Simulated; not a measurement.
# Molecular dynamics of HRh$_{12}$O$_{2}$

The input (input.yaml):

```yaml
crystal:
  lattice:
    - [5.374012, 0.0, 0.0]
    - [2.687006, 4.654031, 0.0]
    - [0.0, 0.0, 19.387862]
  atoms:
    - { symbol: Rh, position: [0.1666667, 0.1666667, 0.0515787] }
    - { symbol: Rh, position: [0.6666667, 0.1666667, 0.0515787] }
    - { symbol: Rh, position: [0.1666667, 0.6666667, 0.0515787] }
    - { symbol: Rh, position: [0.6666667, 0.6666667, 0.0515787] }
    - { symbol: Rh, position: [-0.1666667, 0.3333333, 0.1647387] }
    - { symbol: Rh, position: [0.3333333, 0.3333333, 0.1647387] }
    - { symbol: Rh, position: [-0.1666667, 0.8333333, 0.1647387] }
    - { symbol: Rh, position: [0.3333333, 0.8333333, 0.1647387] }
    - { symbol: Rh, position: [0.0, 0.0, 0.2778987] }
    - { symbol: Rh, position: [0.5, 0.0, 0.2778987] }
    - { symbol: Rh, position: [0.0, 0.5, 0.2778987] }
    - { symbol: Rh, position: [0.5, 0.5, 0.2778987] }
    - { symbol: O, position: [0.7385511, 0.505617, 0.4605168] }
    - { symbol: O, position: [0.5362491, 0.6694694, 0.5120954] }
    - { symbol: H, position: [0.3744076, 0.8005514, 0.4863061] }
basis:
  ecutwfc: 420.0
kpoints:
  mp_grid: { grid: [2, 2, 1] }
hamiltonian:
  xc: pbe
scf:
  occupations: { method: fermi_dirac, width: 0.15 }
  lower_state_search: "off"
md:
  timestep: 0.5
  n_steps: 110
  ensemble: nve
  initial_velocities: zero
  seed: 317090
  initial_site_velocities:
    - { site: 12, velocity: [0.0, 0.0, -0.010813] }
    - { site: 13, velocity: [0.0, 0.0, -0.010813] }
    - { site: 14, velocity: [0.0, 0.0, -0.010813] }
  constraints: [{ sites: [0, 1, 2, 3] }]
```

Command:

```bash
$ dft run input.yaml --threads 2 --pin off --max-ram 5120MiB --backend cpu --events-out ev --progress --plain --runs-dir out
```

It starts from an unrelaxed structure (largest force component 2.24 eV/Å).

Output, in part (one step line in 2):

```
md step     0: t =     0.00 fs  T =   140.6 K  F+E_penalty+E_count = -77976.85060376 eV  E_kin = 0.199983 eV  conserved = -77976.65062033 eV  (18 SCF iters)
md step     2: t =     1.00 fs  T =   155.4 K  F+E_penalty+E_count = -77976.87224278 eV  E_kin = 0.221010 eV  conserved = -77976.65123326 eV  (9 SCF iters)
md step     4: t =     2.00 fs  T =   175.1 K  F+E_penalty+E_count = -77976.90077926 eV  E_kin = 0.248967 eV  conserved = -77976.65181219 eV  (10 SCF iters)
md step     6: t =     3.00 fs  T =   176.3 K  F+E_penalty+E_count = -77976.90212994 eV  E_kin = 0.250642 eV  conserved = -77976.65148754 eV  (4 SCF iters)
md step     8: t =     4.00 fs  T =   168.8 K  F+E_penalty+E_count = -77976.89091444 eV  E_kin = 0.239946 eV  conserved = -77976.65096890 eV  (3 SCF iters)
md step    10: t =     5.00 fs  T =   172.8 K  F+E_penalty+E_count = -77976.89656355 eV  E_kin = 0.245701 eV  conserved = -77976.65086248 eV  (11 SCF iters)
md step    12: t =     6.00 fs  T =   192.9 K  F+E_penalty+E_count = -77976.92550104 eV  E_kin = 0.274249 eV  conserved = -77976.65125228 eV  (4 SCF iters)
md step    14: t =     7.00 fs  T =   213.0 K  F+E_penalty+E_count = -77976.95466782 eV  E_kin = 0.302876 eV  conserved = -77976.65179220 eV  (4 SCF iters)
md step    16: t =     8.00 fs  T =   213.1 K  F+E_penalty+E_count = -77976.95468121 eV  E_kin = 0.302949 eV  conserved = -77976.65173201 eV  (4 SCF iters)
md step    18: t =     9.00 fs  T =   197.7 K  F+E_penalty+E_count = -77976.93208119 eV  E_kin = 0.281109 eV  conserved = -77976.65097215 eV  (6 SCF iters)
md step    20: t =    10.00 fs  T =   195.0 K  F+E_penalty+E_count = -77976.92819599 eV  E_kin = 0.277291 eV  conserved = -77976.65090493 eV  (11 SCF iters)
md step    22: t =    11.00 fs  T =   207.6 K  F+E_penalty+E_count = -77976.94682178 eV  E_kin = 0.295190 eV  conserved = -77976.65163138 eV  (4 SCF iters)
md step    24: t =    12.00 fs  T =   209.0 K  F+E_penalty+E_count = -77976.94890105 eV  E_kin = 0.297142 eV  conserved = -77976.65175868 eV  (4 SCF iters)
md step    26: t =    13.00 fs  T =   191.7 K  F+E_penalty+E_count = -77976.92391305 eV  E_kin = 0.272638 eV  conserved = -77976.65127468 eV  (4 SCF iters)
md step    28: t =    14.00 fs  T =   173.5 K  F+E_penalty+E_count = -77976.89751237 eV  E_kin = 0.246640 eV  conserved = -77976.65087238 eV  (5 SCF iters)
md step    30: t =    15.00 fs  T =   170.7 K  F+E_penalty+E_count = -77976.89361870 eV  E_kin = 0.242759 eV  conserved = -77976.65085979 eV  (11 SCF iters)
md step    32: t =    16.00 fs  T =   184.2 K  F+E_penalty+E_count = -77976.91309129 eV  E_kin = 0.261867 eV  conserved = -77976.65122448 eV  (4 SCF iters)
md step    34: t =    17.00 fs  T =   198.9 K  F+E_penalty+E_count = -77976.93440427 eV  E_kin = 0.282747 eV  conserved = -77976.65165698 eV  (4 SCF iters)
md step    36: t =    18.00 fs  T =   199.2 K  F+E_penalty+E_count = -77976.93476497 eV  E_kin = 0.283243 eV  conserved = -77976.65152191 eV  (5 SCF iters)
md step    38: t =    19.00 fs  T =   192.8 K  F+E_penalty+E_count = -77976.92503667 eV  E_kin = 0.274190 eV  conserved = -77976.65084642 eV  (3 SCF iters)
md step    40: t =    20.00 fs  T =   204.6 K  F+E_penalty+E_count = -77976.94179359 eV  E_kin = 0.290876 eV  conserved = -77976.65091797 eV  (11 SCF iters)
md step    42: t =    21.00 fs  T =   231.4 K  F+E_penalty+E_count = -77976.98073965 eV  E_kin = 0.329067 eV  conserved = -77976.65167297 eV  (4 SCF iters)
md step    44: t =    22.00 fs  T =   245.2 K  F+E_penalty+E_count = -77977.00043163 eV  E_kin = 0.348637 eV  conserved = -77976.65179469 eV  (4 SCF iters)
md step    46: t =    23.00 fs  T =   238.7 K  F+E_penalty+E_count = -77976.99072990 eV  E_kin = 0.339411 eV  conserved = -77976.65131845 eV  (3 SCF iters)
md step    48: t =    24.00 fs  T =   229.4 K  F+E_penalty+E_count = -77976.97717167 eV  E_kin = 0.326237 eV  conserved = -77976.65093503 eV  (4 SCF iters)
md step    50: t =    25.00 fs  T =   233.0 K  F+E_penalty+E_count = -77976.98223352 eV  E_kin = 0.331234 eV  conserved = -77976.65099919 eV  (9 SCF iters)
md step    52: t =    26.00 fs  T =   246.4 K  F+E_penalty+E_count = -77977.00184961 eV  E_kin = 0.350368 eV  conserved = -77976.65148126 eV  (4 SCF iters)
md step    54: t =    27.00 fs  T =   250.8 K  F+E_penalty+E_count = -77977.00843420 eV  E_kin = 0.356581 eV  conserved = -77976.65185313 eV  (3 SCF iters)
md step    56: t =    28.00 fs  T =   234.3 K  F+E_penalty+E_count = -77976.98452166 eV  E_kin = 0.333162 eV  conserved = -77976.65135958 eV  (5 SCF iters)
md step    58: t =    29.00 fs  T =   217.7 K  F+E_penalty+E_count = -77976.96022904 eV  E_kin = 0.309570 eV  conserved = -77976.65065892 eV  (4 SCF iters)
md step    60: t =    30.00 fs  T =   225.8 K  F+E_penalty+E_count = -77976.97217795 eV  E_kin = 0.321021 eV  conserved = -77976.65115670 eV  (9 SCF iters)
md step    62: t =    31.00 fs  T =   241.3 K  F+E_penalty+E_count = -77976.99482709 eV  E_kin = 0.343030 eV  conserved = -77976.65179713 eV  (4 SCF iters)
md step    64: t =    32.00 fs  T =   239.2 K  F+E_penalty+E_count = -77976.99158822 eV  E_kin = 0.340067 eV  conserved = -77976.65152117 eV  (4 SCF iters)
md step    66: t =    33.00 fs  T =   227.5 K  F+E_penalty+E_count = -77976.97441914 eV  E_kin = 0.323459 eV  conserved = -77976.65096009 eV  (3 SCF iters)
md step    68: t =    34.00 fs  T =   228.0 K  F+E_penalty+E_count = -77976.97502166 eV  E_kin = 0.324231 eV  conserved = -77976.65079072 eV  (3 SCF iters)
md step    70: t =    35.00 fs  T =   247.8 K  F+E_penalty+E_count = -77977.00351788 eV  E_kin = 0.352360 eV  conserved = -77976.65115796 eV  (9 SCF iters)
md step    72: t =    36.00 fs  T =   271.9 K  F+E_penalty+E_count = -77977.03826163 eV  E_kin = 0.386534 eV  conserved = -77976.65172794 eV  (4 SCF iters)
md step    74: t =    37.00 fs  T =   278.9 K  F+E_penalty+E_count = -77977.04828051 eV  E_kin = 0.396583 eV  conserved = -77976.65169776 eV  (6 SCF iters)
md step    76: t =    38.00 fs  T =   272.8 K  F+E_penalty+E_count = -77977.03875787 eV  E_kin = 0.387844 eV  conserved = -77976.65091353 eV  (4 SCF iters)
md step    78: t =    39.00 fs  T =   282.2 K  F+E_penalty+E_count = -77977.05207070 eV  E_kin = 0.401198 eV  conserved = -77976.65087236 eV  (4 SCF iters)
md step    80: t =    40.00 fs  T =   308.4 K  F+E_penalty+E_count = -77977.09021114 eV  E_kin = 0.438526 eV  conserved = -77976.65168535 eV  (10 SCF iters)
md step    82: t =    41.00 fs  T =   321.8 K  F+E_penalty+E_count = -77977.10940496 eV  E_kin = 0.457581 eV  conserved = -77976.65182415 eV  (4 SCF iters)
md step    84: t =    42.00 fs  T =   314.2 K  F+E_penalty+E_count = -77977.09813201 eV  E_kin = 0.446817 eV  conserved = -77976.65131464 eV  (4 SCF iters)
md step    86: t =    43.00 fs  T =   304.1 K  F+E_penalty+E_count = -77977.08337392 eV  E_kin = 0.432443 eV  conserved = -77976.65093090 eV  (4 SCF iters)
md step    88: t =    44.00 fs  T =   307.3 K  F+E_penalty+E_count = -77977.08789565 eV  E_kin = 0.436900 eV  conserved = -77976.65099517 eV  (4 SCF iters)
md step    90: t =    45.00 fs  T =   321.1 K  F+E_penalty+E_count = -77977.10805682 eV  E_kin = 0.456629 eV  conserved = -77976.65142777 eV  (10 SCF iters)
md step    92: t =    46.00 fs  T =   328.5 K  F+E_penalty+E_count = -77977.11887993 eV  E_kin = 0.467105 eV  conserved = -77976.65177494 eV  (4 SCF iters)
md step    94: t =    47.00 fs  T =   317.8 K  F+E_penalty+E_count = -77977.10323809 eV  E_kin = 0.451847 eV  conserved = -77976.65139089 eV  (4 SCF iters)
md step    96: t =    48.00 fs  T =   305.6 K  F+E_penalty+E_count = -77977.08525458 eV  E_kin = 0.434555 eV  conserved = -77976.65069952 eV  (4 SCF iters)
md step    98: t =    49.00 fs  T =   317.1 K  F+E_penalty+E_count = -77977.10191897 eV  E_kin = 0.450924 eV  conserved = -77976.65099484 eV  (6 SCF iters)
md step   100: t =    50.00 fs  T =   342.0 K  F+E_penalty+E_count = -77977.13798529 eV  E_kin = 0.486323 eV  conserved = -77976.65166260 eV  (10 SCF iters)
md step   102: t =    51.00 fs  T =   354.7 K  F+E_penalty+E_count = -77977.15592104 eV  E_kin = 0.504329 eV  conserved = -77976.65159230 eV  (5 SCF iters)
md step   104: t =    52.00 fs  T =   355.3 K  F+E_penalty+E_count = -77977.15627606 eV  E_kin = 0.505154 eV  conserved = -77976.65112159 eV  (5 SCF iters)
md step   106: t =    53.00 fs  T =   361.6 K  F+E_penalty+E_count = -77977.16506843 eV  E_kin = 0.514203 eV  conserved = -77976.65086509 eV  (4 SCF iters)
md step   108: t =    54.00 fs  T =   384.3 K  F+E_penalty+E_count = -77977.19745829 eV  E_kin = 0.546401 eV  conserved = -77976.65105721 eV  (4 SCF iters)
md step   110: t =    55.00 fs  T =   415.0 K  F+E_penalty+E_count = -77977.24160011 eV  E_kin = 0.590005 eV  conserved = -77976.65159486 eV  (10 SCF iters)
```

The run went to its last step. The conserved energy stayed within 0.084 meV per atom of its start (net change -0.065 meV per atom), so the integration is sound. A run of 0.055 ps of so small a system gives no equilibrium averages. Limits of this set-up: coarse k mesh, thin slab, slab without dipole correction, odd electron count without spin.

Mean squared displacements from the first frame to the last: Rh 0.00 Å², O 0.54 Å², H 0.31 Å².

Last frame:

```xyz
15
Lattice="5.3740 0.0000 0.0000 2.6870 4.6540 0.0000 0.0000 0.0000 19.3879" Properties=species:S:1:pos:R:3
Rh 1.343 0.776 1.000
Rh 4.030 0.776 1.000
Rh 2.687 3.103 1.000
Rh 5.374 3.103 1.000
Rh 0.001 1.550 3.191
Rh 2.687 1.551 3.200
Rh 1.344 3.879 3.191
Rh 4.030 3.879 3.195
Rh 0.000 0.000 5.367
Rh 2.687 0.000 5.368
Rh 1.343 2.328 5.376
Rh 4.035 2.327 5.387
O 5.231 2.401 8.161
O 4.741 3.050 9.247
H 4.250 3.850 8.891
```

The run took 18 min on 2 threads of Intel(R) Xeon(R) Processor @ 2.50GHz (Skylake/Cascade Lake), with other jobs on the host, peak memory 1.2 GiB.
